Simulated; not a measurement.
Species: Fm2+. Configuration: [Rn] 5f12.

Calculated with a radial shooting solver on a logarithmic mesh with Libxc functionals: Dirac Kohn-Sham, PBEsol, spin-unpolarised, spherical densities, finite nucleus; open shells fill j = l - 1/2 first; Fermi nuclear charge, rms radius 5.89 fm (estimated from 0.836 A^(1/3) + 0.57 fm).

Energy parts (Ry):
| part | energy |
|---|---|
| total | -69744.7370 |
| kinetic | 89746.2616 |
| electron-nucleus | -184001.2174 |
| Hartree | 25614.9990 |
| exchange-correlation | -1104.7802 |

Orbitals (lengths in bohr, moments of r in powers of bohr; r(max) is where P^2 peaks):
orbital	occ.	eigenvalue (Ry)	r(max)	small-component weight
1s1/2	2	-10444.71	0.006924	1.55e-01
2s1/2	2	-2016.219	0.04255	3.72e-02
2p1/2	2	-1953.204	0.02952	3.75e-02
2p3/2	4	-1523.738	0.03956	3.05e-02
3s1/2	2	-522.7821	0.1207	1.29e-02
3p1/2	2	-493.2216	0.1110	1.29e-02
3p3/2	4	-392.1323	0.1308	1.08e-02
3d3/2	4	-345.4493	0.09983	1.07e-02
3d5/2	6	-326.0171	0.1049	1.03e-02
4s1/2	2	-140.0343	0.2677	4.85e-03
4p1/2	2	-126.2203	0.2627	4.75e-03
4p3/2	4	-98.77262	0.2999	3.95e-03
4d3/2	4	-76.91255	0.2865	3.74e-03
4d5/2	6	-72.03834	0.2968	3.55e-03
4f5/2	6	-43.22062	0.2475	3.21e-03
4f7/2	8	-41.86673	0.2519	3.13e-03
5s1/2	2	-32.90780	0.5443	1.69e-03
5p1/2	2	-27.18298	0.5549	1.58e-03
5p3/2	4	-20.06205	0.6292	1.28e-03
5d3/2	4	-11.67353	0.6659	1.06e-03
5d5/2	6	-10.62155	0.6892	9.91e-04
6s1/2	2	-5.45280	1.144	4.03e-04
6p1/2	2	-3.75545	1.239	3.21e-04
6p3/2	4	-2.67273	1.461	2.20e-04
5f5/2	6	-1.50780	0.8185	5.22e-04
5f7/2	6	-1.36333	0.8364	4.92e-04

The highest occupied level is 5f7/2 at -18.549 eV. The density falls to 0.001 e/bohr^3 at r = 3.52 bohr. Summed over all electrons, <r^2> = 52.68 bohr^2, which gives a Langevin (diamagnetic) susceptibility term of -41.7 x 10^-6 cm^3/mol.

Timing: the calculation behind this took 0.22 s (wall time) on one thread (processor not recorded).
